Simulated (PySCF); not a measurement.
Two species compared at the same levels of theory.

First species: C6H8ClNS.
InChI=1S/C6H8ClNS/c1-5(3-8)4-9-6(2)7/h5H,2,4H2,1H3/t5-/m1/s1

Second species: C₆H₁₁ClO₂S.
Numbering: `[CH2:1]=[CH:2][C@H:3]([CH2:4][CH3:5])[CH2:6][S:7](=[O:8])(=[O:9])[Cl:10]` (hydrogens: H11, H12 on C1; H13 on C2; H14 on C3; H15, H16 on C4; H17, H18, H19 on C5; H20, H21 on C6)

Levels: PBE0/pcSseg-1 for dipole moment, HOMO energy, LUMO energy and HOMO–LUMO gap; GFN2-xTB for rotational constant A and rotational constant C. Geometries: GFN2-xTB. Each species is one conformer at its optimised geometry, gas phase, non-relativistic unless stated; the electronic structure was computed with PySCF and density fitting.

The conformers computed, where there is a choice (atom-mapped SMILES and torsion angles):
- `[CH2:1]=[C:2]([Cl:3])[S:4][CH2:5][C@H:6]([CH3:7])[C:8]#[N:9]`: C1–C2–S4–C5 154°, C2–S4–C5–C6 -174°, S4–C5–C6–C7 -66°
- `[CH2:1]=[CH:2][C@H:3]([CH2:4][CH3:5])[CH2:6][S:7](=[O:8])(=[O:9])[Cl:10]`: C1–C2–C3–C4 -111°, C2–C3–C4–C5 -69°, C2–C3–C6–S7 -179°, C3–C6–S7–O8 -93°

**Question.** Which of the two has the higher HOMO–LUMO gap, and by how much?

**Answer.** The second: 6.71 eV against 6.20 eV, a difference of 0.51 eV.

**Question.** Which has the higher LUMO energy?

**Answer.** The first: -0.69 eV against -1.40 eV, a difference of 0.71 eV.

**Question.** Which of the two has the higher rotational constant A, and by how much?

**Answer.** The first: 2.203 GHz against 1.622 GHz, a difference of 0.581 GHz.

**Question.** Which has the higher dipole moment?

**Answer.** The second: 4.12 D against 3.38 D, a difference of 0.74 D.

**Question.** Which has the higher HOMO energy?

**Answer.** The first: -6.89 eV against -8.11 eV, a difference of 1.22 eV.

**Question.** Which has the higher rotational constant C?

**Answer.** The second: 0.527 GHz against 0.499 GHz, a difference of 0.028 GHz.

On the first: In atomic units the dipole is 1.33 e·bohr (1 au = 2.5417 D).

On the second: In atomic units the dipole is 1.62 e·bohr (1 au = 2.5417 D). A dipole of 4.12 D is allowed in C1, and pure rotational transitions are dipole-allowed.

Cost: of two timed runs behind this (PBE0/pcSseg-1 NMR shielding; inputs of 17 to 21 atoms), the shorter took 57 s of wall time and the longer 61 s, on one thread of Arm Neoverse V1 or Intel Xeon Platinum 8259CL. The hosts were shared with other jobs.
